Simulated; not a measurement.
Ideal-gas functions of `[F][SnH]([Br])[Br]` at 600 K and 1 bar, from a frequency run at PBE0-D4/def2-TZVP.

Molar mass 298.52 g/mol, point group Cs (symmetry number 1), electronic degeneracy 1, moments of inertia 240.972, 675.791, 843.03 u Å². Harmonic wavenumbers (cm⁻¹, unscaled): 74, 134, 136, 261, 286, 543, 545, 639, 1993.

Use S(trans) = R[1.5 ln M + 2.5 ln T − 1.1517]; rotational temperatures θ = 24.2544 K / I; S(rot) = R[ln(√π/σ · √(T³/θAθBθC)) + 1.5]; for each mode x = 1.438777 ν̃/T, S = R[x/(eˣ − 1) − ln(1 − e⁻ˣ)] and H = RT x/(eˣ − 1); 1 cm⁻¹ = 0.0119627 kJ/mol; R = 8.31446 J/(mol·K).

Question: By hand: the entropy, in J/(mol·K).

Answer: Translation 194.5. Rotation: θ = 0.1007, 0.0359, 0.0288 K, giving 135.1. Vibration, mode by mode: 22.70, 17.79, 17.67, 12.35, 11.61, 6.68, 6.66, 5.53, 0.41, in all 101.4. Electronic 0.0. Sum 431.0 J/(mol·K).

Question: By hand: H − E and G − E in kJ/mol, counted from the electronic energy.

Answer: Zero-point energy ½ × 4611 × 0.0119627 = 27.6; thermal vibration 27.2; translation, rotation and pV give 4 RT = 20.0. H − E = 74.8 kJ/mol, and G − E = 74.8 − 600 × 431.0/1000 = -183.8 kJ/mol.

Vibration gives 24 % of the entropy, 58.2 J/(mol·K) of it from the modes under 150 cm⁻¹: soft modes count most, and the harmonic formula is weakest for them.

Wall times of runs on this molecule (5 atoms): PBE0-D4/def2-TZVP relaxation, 28 s; PBE0-D4/def2-TZVP vibrational analysis, 1.7 min. They ran on 4 threads (processor not recorded). The program was a development build.
